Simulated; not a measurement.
Reactions of CH₈ClNSi₂ (`NC[SiH2][SiH2]Cl`).

Computed with an electronic-structure code on PBE0-D4/def2-TZVP structures; ΔE is electronic, products minus reactants. CCSD(T)/CBS adds triple-zeta CCSD(T) − MP2 to the extrapolated MP2 energy (def2 sets, frozen cores). This one scheme is used for every species. Double bonds are as drawn, so ΔE can hold a change between cis and trans. One conformer a species, not always the lowest. Close contacts that the SMILES don't draw, and that count in the energies: Cl···B 2.10 Å in `B[SiH2][SiH2][SiH2]Cl`.

(1) Order these by ΔE at CCSD(T)/CBS, lowest first. (Estimate.)
A. `NC[SiH2][SiH2]Cl` + H₂S → `NC[SiH2]S` + `[SiH3]Cl`
B. `NC[SiH2][SiH2]Cl` + `N[CH]([AlH2])[SiH3]` → `NC([SiH3])[SiH2]Cl` + `NC[SiH2][AlH2]`
C. `NC[SiH2][SiH2]Cl` + `B[SiH2]OC[SiH3]` → `B[SiH2][SiH2][SiH2]Cl` + `NCOC[SiH3]`
D. `NC[SiH2][SiH2]Cl` + `B/C=C/O` → `O/C=C/[SiH2]Cl` + `B[SiH2]CN`
E. `NC[SiH2][SiH2]Cl` + `FC(F)(F)S` → `NC[SiH2]S` + `FC(F)(F)[SiH2]Cl`
F. `NC[SiH2][SiH2]Cl` + `NN[SiH3]` → `[SiH3]N[SiH2][SiH2]Cl` + `NCN`
G. `NC[SiH2][SiH2]Cl` + `N[SiH2]N` → `N[SiH2]N[SiH2]Cl` + `NC[SiH3]`

Largest T1 diagnostic: 0.013, for `B/C=C/O`.

## Answers

(1) F (-193.9 kJ/mol), E (-89.6 kJ/mol), G (-75.2 kJ/mol), A (-60.7 kJ/mol), B (-4.2 kJ/mol), D (+64.4 kJ/mol), C (+80.4 kJ/mol).

Wall times of runs on species here (3 to 14 atoms): PBE0-D4/def2-TZVP relaxation (21 runs), 0.6 s to 3 min each; PBE0-D4/def2-TZVP vibrational analysis (12 runs), 2.9 s to 4.8 min each. They ran on 2 to 4 threads of various AMD EPYC, Arm Neoverse and Intel Xeon processors (where recorded). Some hosts were shared, and the program was a development build.
